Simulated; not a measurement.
Stepwise reaction of `C#C[SiH](F)F` with hydrogen chloride, as a gas-phase model of exchange steps in deposition or etching. ΔE in kJ/mol; ΔG adds harmonic PBE0-D4 terms to CCSD(T)/CBS, at 1 bar.

Computed with an electronic-structure code on PBE0-D4/def2-TZVP structures; ΔE is electronic, products minus reactants. CCSD(T)/CBS is the MP2 limit (def2-TZVPP, def2-QZVPP) plus CCSD(T) − MP2 in def2-TZVPP, frozen cores. This one scheme is used for every species. Functionals use def2-TZVPP. B3LYP here is the variant with VWN-RPA as its local correlation; programs differ in this.

```
step                                      reaction  PBE-D4  B3LYP-D4  ωB97M-V  CCSD(T)/CBS  ΔG(600 K)
   1  `C#C[SiH](F)F` + HCl → `C#C[SiH](F)Cl` + H–F    41.0      51.3     49.8         48.0       52.6
```

(1) Give the row of step 2, `C#C[SiH](F)Cl` + HCl → `C#C[SiH](Cl)Cl` + H–F. (Best estimate.)

(2) By hand: ΔE of the 2 steps together at CCSD(T)/CBS.

## Answers

(1) Computed: 
```
step                                        reaction  PBE-D4  B3LYP-D4  ωB97M-V  CCSD(T)/CBS  ΔG(600 K)
   2  `C#C[SiH](F)Cl` + HCl → `C#C[SiH](Cl)Cl` + H–F    37.7      47.6     46.4         43.2       48.1
```

(2) (48.0) + (43.2) = 91.2 kJ/mol, or 45.6 kJ/mol a step.

In ΔE the steps differ by no more than 4.8 kJ/mol. All are uphill at CCSD(T)/CBS. ΔG lies between 48.1 and 52.6 kJ/mol a step. PBE-D4 differs from CCSD(T)/CBS by -7.0 to -5.5 kJ/mol a step. Isolated molecules leave out the surface, adducts and barriers. Largest T1 diagnostic: 0.013.

Wall times of runs on species here (2 to 7 atoms): CCSD(T)/def2-QZVPP single point (2 runs), 0.75 to 0.95 s each; PBE0-D4/def2-TZVPP single point (5 runs), 0.15 to 8 s each; B97M-V/def2-TZVPP single point (5 runs), 0.45 to 23 s each; wB97M-V/def2-TZVPP single point (5 runs), 0.55 to 27 s each; MP2/def2-QZVPP single point (3 runs), 13 to 39 s each; PBE0-D4/def2-TZVP vibrational analysis (5 runs), 1.2 s to 4.8 min each. They ran on 2 threads (processor not recorded). The program was a development build.
